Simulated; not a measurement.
Successive ionisation energies (eV) of one element, from differences of total energies of ions in their ground configurations, starting at charge 22: 572.19, 602.12, 632.29, 662.65, 829.58, 862.76, 895.93, 937.39, 971.54, 1005.7, 1177.7, 1218.2, 1440.8, 1506.5, 1573.3, 1641.0, 1709.6, 1779.2, 1849.7, 1938.6, 2012.1, 2086.4. Method: scalar-relativistic Kohn-Sham, PBE, spin-polarised, spherical densities, finite nucleus; open shells are filled with parallel spins first (spin-orbit coupling, left out, can overturn this in heavy ions); Fermi nuclear charge, rms radius 5.8948 fm; computed with a radial shooting solver on a logarithmic mesh with Libxc functionals. Which element is it?

Answer. Plutonium (Z = 94). The first species listed is Pu22+ in [Xe] 4f14 5d4, the last Pu43+ in [Kr] 4d10 4f5.

Time and hardware: 23 timed runs behind this needed 0.18 to 0.27 s of wall time each (median 0.21 s), on one thread (processor not recorded).
